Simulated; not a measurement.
Species: Cm42+. Configuration: [Kr] 4d10 4f8 (the NIST ground configuration).

All-electron calculation, scalar-relativistic Kohn-Sham, LDA (Slater exchange, VWN5 correlation), spin-polarised, spherical densities, finite nucleus; open shells are filled with parallel spins first (spin-orbit coupling, left out, can overturn this in heavy ions); Fermi nuclear charge, rms radius 5.8153 fm. Program: a radial shooting solver on a logarithmic mesh with Libxc functionals.

Energy parts (hartree):
total: -30153.9077
kinetic: 36252.2203
electron-nucleus: -73549.7593
Hartree: 7569.9226
exchange-correlation: -426.2912

Orbitals (lengths in bohr, moments of r in powers of bohr):
orbital  occ.  eigenvalue (hartree)      <r^2>
1s up       1             -4788.242  0.0002320
1s down     1             -4788.242  0.0002320
2s up       1             -960.1462   0.003443
2s down     1             -960.1243   0.003443
2p up       3             -797.3062   0.003148
2p down     3             -797.2860   0.003147
3s up       1             -290.6739    0.02194
3s down     1             -290.3233    0.02191
3p up       3             -245.8015    0.02384
3p down     3             -245.4289    0.02380
3d up       5             -209.4830    0.01986
3d down     5             -209.1855    0.01981
4s up       1             -116.6597    0.09475
4s down     1             -116.1741    0.09495
4p up       3             -101.3151     0.1089
4p down     3             -100.8662     0.1092
4d up       5             -87.19240     0.1130
4d down     5             -86.74919     0.1134
4f up       7             -73.39875    0.09909
4f down     1             -72.88258    0.09970

The highest occupied level is 4f down at -1983.2 eV. The density falls to 0.001 e/bohr^3 at r = 0.95 bohr.

Cost: the calculation behind this took 0.19 s of wall time on one thread (processor not recorded).
